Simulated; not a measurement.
Np3+, 90 electrons, occupied as [Rn] 5f4. All-electron calculation, Dirac Kohn-Sham, PBE, spin-unpolarised, spherical densities, point nucleus; open shells fill j = l - 1/2 first. Program: a radial shooting solver on a logarithmic mesh with Libxc functionals.

Normalised radial functions P(r) = r R(r) (large component), r in bohr:

```
   r/bohr * 5p3/2, o 5d3/2, + 5f7/2 (the largest magnitude, 1.39, reaches the edge; | marks zero, & curves that meet)
 0.001838                             &
 0.002139                             &
 0.002491                             &
   0.0029                             &
 0.003376                             &*
  0.00393                             &*
 0.004575                             &*
 0.005326                             &*
   0.0062                             &*
 0.007218                             & *
 0.008403                             & *
 0.009782                             &  *
  0.01139                             &   *
  0.01326                             +o  *
  0.01543                             +o   *
  0.01797                             +o    *
  0.02108                             +o     *
  0.02455                             + o    *
  0.02858                             +  o    *
  0.03327                             +   o   *
  0.03873                             +    o *
  0.04509                             +     &
  0.05249                             |+ *   o
   0.0611                             *+      o
  0.07113                          *  |+       o
  0.08281                      *      | +       o
   0.0964                   *         |  +     o
   0.1122                  *          |   +  o
   0.1307                   *         |   o+
   0.1521                        *    o     +
   0.1771                        o    |*      +
   0.2061                   o         |       &
   0.2419                o            |        +    *
   0.2816               o             |       +       *
   0.3278                   o         |     +      *
   0.3817                         o   |  + *
   0.4443                       *    +|   o
   0.5173             *          +    |            o
   0.6022     *             +         |                   o
    0.701  *             +            |                       o
   0.8161    *        +               |                       o
   0.9501         *  +                |                     o
    1.106            +  *             |                o
    1.288             +       *       |           o
    1.499              +          *   |      o
    1.745                 +         * |   o
    2.032                   +        *| o
    2.365                      +      *o
    2.775                        +    &
    3.231                          +  &
    3.761                           + &
    4.379                            +&
    5.098                             &
    5.935                             &
    6.909                             &
    8.043                             &
```

5p3/2: eigenvalue -224.60 eV, 3 radial nodes at r = 0.0616, 0.174, 0.411 bohr, <r> = 0.758 bohr, 90 % of the charge inside 1.08 bohr. 5d3/2: eigenvalue -131.86 eV, 2 radial nodes at r = 0.151, 0.413 bohr, <r> = 0.847 bohr, 90 % of the charge inside 1.23 bohr. 5f7/2 (empty): eigenvalue -26.190 eV, 1 radial node at r = 0.432 bohr, <r> = 1.37 bohr, 90 % of the charge inside 2.20 bohr.

Cost: the calculation behind this took 0.23 s of wall time on one thread of Intel Xeon Platinum 8375C. The host was shared, so the time is rough.
